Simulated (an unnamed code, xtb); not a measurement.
**Isomers of C4H6BNO2 in order of energy**

6 gas-phase structures of C4H6BNO2, from a drawn sample of its isomers (lower ones may exist). Each was relaxed with GFN2-xTB; where two conformers were screened, the lower at r2SCAN-D4/def2-SVP is listed:

A. `Bc1ocnc1OC`, a singlet
B. `Bc1coc(OC)n1`, a singlet
C. `Bc1cnc(OC)o1`, a singlet
D. `Bc1ncoc1OC`, a singlet
E. `Bc1nc(OC)co1`, a singlet
F. `Bc1ncc(OC)o1`, a singlet

**Question.** Which do you expect lowest at r2SCAN-D4/def2-SVP, and how would the others follow?

**Answer.** Calculated order at r2SCAN-D4/def2-SVP: C (0.000), A (0.113), B (0.318), F (0.400), D (0.429), E (0.445) eV. Less than 1 kcal/mol parts F and D; D and E, so the order within those pairs means little.

Energies above the lowest of each column, in eV; the last columns are at B3LYP/def2-SVP geometries:

```csv
structure,GFN2-xTB,HF/STO-3G,r2SCAN-D4/def2-SVP,B3LYP/def2-SVP,CCSD(T)/def2-SVP + ΔMP2/def2-TZVPP
C,0.000,0.000,0.000,0.000,0.000
A,0.111,0.102,0.113,0.118,0.151
B,0.225,0.201,0.318,0.294,0.220
F,0.302,0.246,0.400,0.398,0.454
D,0.441,0.274,0.429,0.420,0.360
E,0.317,0.385,0.445,0.452,0.472
```

Every level run on C puts it lowest or level with the lowest. CCSD(T)/def2-SVP + ΔMP2/def2-TZVPP orders those it was run on as C (0.000), A (0.151), B (0.220), D (0.360), F (0.454), E (0.472) eV. Less than 1 kcal/mol parts F and E, so the order within that pair means little. Flexible structures stand in one conformer each, not always the lowest. ΔMP2 is the change of the MP2 energy from the smaller to the larger basis.

Over these structures GFN2-xTB departs from r2SCAN-D4/def2-SVP by 0.055 eV on average once a common shift is removed. The r2SCAN-D4/def2-SVP energy: about 3.5 s on a shared host (unnamed code).

Hardware for the timed runs behind this: 2 threads of Arm Neoverse V2. The machines were shared with other jobs.
